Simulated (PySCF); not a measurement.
B(H)2(F)(AsH3) (AsBFH₅), SMILES BF.[AsH3] (of its parts, which are bonded in the computed structure), neutral, multiplicity 1. Heavy atoms are numbered as in [AsH3:5].[BH2:1][F:4]. Hydrogens are named by the atom that carries them.

Geometry optimised at B3LYP-D3(BJ)/def2-SVP.

Computed with HF/def2-TZVPD (PySCF).

Mulliken values depend strongly on the basis, most of all with diffuse functions as here. ESP charges are fitted to the potential on shells at 1.4 to 2.0 van der Waals radii. Atomic charges (e), one atom of each kind:

```
atom        Mulliken  ESP fit  meta-Löwdin
----------  --------  -------  -----------
B1 (BH2)        0.32     0.44         0.28
H on B1        -0.01    -0.15          ___
F4             -0.38    -0.33        -0.38
As5 (AsH3)     -0.47     0.24          ___
H on As5        0.18    -0.02          ___
```

Task: Fill in the missing entries. (The exact figures need the calculation; the answer reports its results.)

Result: 
- H on B1, meta-Löwdin: -0.05
- As5 (AsH3), meta-Löwdin: 0.30
- H on As5, meta-Löwdin: -0.03
